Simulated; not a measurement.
Neutral cobalt, configuration [Ar] 3d7 4s2. Method: scalar-relativistic Kohn-Sham, MS2 meta-GGA, spin-polarised, spherical densities, finite nucleus; open shells are filled with parallel spins first; meta-GGA in the generalised Kohn-Sham scheme; Fermi nuclear charge, rms radius 3.7875 fm; computed with a radial shooting solver on a logarithmic mesh with Libxc functionals.

Normalised radial functions P(r) = r R(r), r in bohr:

| r | 3d up | 4p down |
|---|---|---|
| 0.009092 | 0.0001 | 0.0027 |
| 0.0105 | 0.0002 | 0.0035 |
| 0.01213 | 0.0003 | 0.0045 |
| 0.014 | 0.0005 | 0.0058 |
| 0.01617 | 0.0007 | 0.0075 |
| 0.01853 | 0.0010 | 0.0095 |
| 0.0214 | 0.0015 | 0.0121 |
| 0.02471 | 0.0023 | 0.0154 |
| 0.02854 | 0.0034 | 0.0194 |
| 0.03296 | 0.0051 | 0.0243 |
| 0.03807 | 0.0075 | 0.0302 |
| 0.04396 | 0.0109 | 0.0370 |
| 0.05077 | 0.0158 | 0.0449 |
| 0.05864 | 0.0229 | 0.0537 |
| 0.06772 | 0.0327 | 0.0632 |
| 0.07821 | 0.0464 | 0.0728 |
| 0.09032 | 0.0650 | 0.0820 |
| 0.1043 | 0.0900 | 0.0897 |
| 0.1205 | 0.1229 | 0.0947 |
| 0.1391 | 0.1653 | 0.0954 |
| 0.1607 | 0.2184 | 0.0904 |
| 0.1856 | 0.2831 | 0.0781 |
| 0.2143 | 0.3597 | 0.0577 |
| 0.2475 | 0.4472 | 0.0288 |
| 0.2858 | 0.5441 | -0.0074 |
| 0.3301 | 0.6456 | -0.0488 |
| 0.3812 | 0.7448 | -0.0907 |
| 0.4403 | 0.8344 | -0.1280 |
| 0.5084 | 0.9056 | -0.1548 |
| 0.5872 | 0.9507 | -0.1654 |
| 0.6781 | 0.9642 | -0.1562 |
| 0.7832 | 0.9439 | -0.1258 |
| 0.9045 | 0.8920 | -0.0753 |
| 1.045 | 0.8148 | -0.0077 |
| 1.206 | 0.7207 | 0.0732 |
| 1.393 | 0.6174 | 0.1598 |
| 1.609 | 0.5119 | 0.2463 |
| 1.843 | 0.4160 | 0.3232 |
| 2.129 | 0.3229 | 0.3947 |
| 2.459 | 0.2414 | 0.4512 |
| 2.839 | 0.1728 | 0.4888 |
| 3.279 | 0.1175 | 0.4978 |
| 3.787 | 0.0754 | 0.4774 |
| 4.374 | 0.0454 | 0.4369 |
| 5.051 | 0.0253 | 0.3839 |
| 5.833 | 0.0129 | 0.3251 |
| 6.737 | 0.0059 | 0.2640 |
| 7.78 | 0.0024 | 0.2028 |
| 8.985 | 0.0008 | 0.1463 |
| 10.38 | 0.0003 | 0.0987 |
| 11.98 | 0.0001 | 0.0622 |
| 13.84 | 0.0000 | 0.0363 |
| 15.98 | 0.0000 | 0.0196 |

3d up: eigenvalue -9.553 eV, 0 radial nodes, <r> = 1.05 bohr, 90 % of the charge inside 1.83 bohr. 4p down (empty): eigenvalue -1.049 eV, 2 radial nodes at r = 0.278, 1.06 bohr, <r> = 4.43 bohr, 90 % of the charge inside 7.24 bohr.

Timing: the run behind this took 0.22 s on one thread (processor not recorded).
